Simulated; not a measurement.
The numbers below are computed, except where a source is named.
Problem. Coulomb parameter of the 4d shell of the cadmium ion Cd3+ in the model configuration [Kr] 4d8 5s1, as a second difference U = [E(n + 0.25) + E(n - 0.25) - 2 E(n)] / (0.25)^2 with all orbitals relaxed. "Bare": the charge of the atom changes with n. "Screened": the 5s shell takes up the change at fixed total charge, which measures U(4d,4d) + U(5s,5s) - 2 U(4d,5s). Code: a radial shooting solver on a logarithmic mesh with Libxc functionals. Model: scalar-relativistic Kohn-Sham, r2SCAN, spin-unpolarised, spherical densities, finite nucleus; meta-GGA in the generalised Kohn-Sham scheme; Fermi nuclear charge, rms radius 4.6087 fm. Estimate both.

Solution. U(bare) = 16.399 eV, U(screened by 5s) = 2.242 eV, against the Slater integral F0(4d,4d) = 21.134 eV with frozen orbitals.

Time and hardware: 5 timed runs behind this took 0.1 s of wall time each, on one thread (processor not recorded).
